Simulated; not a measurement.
The geometry has D5d symmetry (within 0.05 Å) and had no frequency check at the DFT level, so a distortion to lower symmetry isn't ruled out.

The numbers are results of frozen-core CCSD(T)/def2-SVP // PBE0-D3(BJ)/def2-SVP, not measurements.

Input:
```yaml
crystal:
  periodic: [false, false, false]
  atoms:
    - { symbol: C, position_ang: [-0.724897, 1.165857, 0.656287] }
    - { symbol: B, position_ang: [0.533055, 1.54496, -0.416577] }
    - { symbol: B, position_ang: [-0.533078, -1.54496, 0.416575] }
    - { symbol: B, position_ang: [1.019488, -0.904423, 0.993682] }
    - { symbol: B, position_ang: [-1.019499, 0.904424, -0.99369] }
    - { symbol: B, position_ang: [0.855175, 0.844573, 1.183259] }
    - { symbol: B, position_ang: [-0.498412, -0.228827, 1.595004] }
    - { symbol: C, position_ang: [0.724877, -1.165859, -0.656288] }
    - { symbol: B, position_ang: [-0.855199, -0.84457, -1.183256] }
    - { symbol: B, position_ang: [0.498395, 0.228827, -1.595006] }
    - { symbol: B, position_ang: [1.657013, 0.191835, -0.249576] }
    - { symbol: B, position_ang: [-1.65703, -0.19184, 0.249578] }
    - { symbol: H, position_ang: [-1.244237, 2.001142, 1.126446] }
    - { symbol: H, position_ang: [0.8292, 2.682037, -0.640328] }
    - { symbol: H, position_ang: [-0.829201, -2.682039, 0.640341] }
    - { symbol: H, position_ang: [1.766024, -1.611391, 1.604899] }
    - { symbol: H, position_ang: [-1.766036, 1.611406, -1.604886] }
    - { symbol: H, position_ang: [1.367536, 1.511345, 2.033911] }
    - { symbol: H, position_ang: [-0.895037, -0.282881, 2.722156] }
    - { symbol: H, position_ang: [1.244177, -2.001154, -1.126473] }
    - { symbol: H, position_ang: [-1.367531, -1.511354, -2.033913] }
    - { symbol: H, position_ang: [0.895034, 0.282893, -2.722153] }
    - { symbol: H, position_ang: [2.831669, 0.221058, -0.473255] }
    - { symbol: H, position_ang: [-2.831685, -0.221058, 0.473264] }
basis:
  gaussian: { orbitals: def2-SVP }
correlation:
  method: ccsd_t
```

Output:

```
Functional definition: HF
2340 factors; integrals over basis functions are off by at most 1.1e-3 eV
mean field evaluation 1: about -8956.9407 eV, gradient 4.2e1 eV
mean field evaluation 2: about -8957.1538 eV, gradient 4.2e1 eV
mean field evaluation 4: about -8963.6993 eV, gradient 7.6e0 eV
mean field evaluation 8: about -8963.8691 eV, gradient 1.7e-4 eV
mean field evaluation 16: about -8963.6577 eV, gradient 2.4e-1 eV
mean field -8963.86911108 eV, -329.4161139035 hartree, gradient 1.6e-6 eV, S^2 0.000000; 0 other end points of the search recorded, 0 dependent functions left out
12 core orbitals not correlated
reference -8963.86911108 eV, -329.4161139035 hartree; 25, 25 occupied and 191, 191 virtual orbitals, 2340 factors
second order -34.60676133 eV of doubles, -0.00000000 eV of singles
cycle   1  -34.79980275 eV  change   -1.9e-1 eV  update   1.5e-1
cycle   2  -35.89121271 eV  change    -1.1e0 eV  update   4.0e-2
cycle   3  -36.04102069 eV  change   -1.5e-1 eV  update   1.4e-2
cycle   4  -36.03665664 eV  change    4.4e-3 eV  update   2.6e-3
cycle   5  -36.03847176 eV  change   -1.8e-3 eV  update   8.8e-4
cycle   6  -36.03823306 eV  change    2.4e-4 eV  update   2.1e-4
cycle   7  -36.03805676 eV  change    1.8e-4 eV  update   6.7e-5
cycle   8  -36.03807941 eV  change   -2.3e-5 eV  update   2.2e-5
perturbative correction -1.81118996 eV, -0.0665600032 hartree
Total energy: -9001.71838045 eV, -330.8070488975 hartree
```

Cost: about 13 core-minutes (a rough figure).
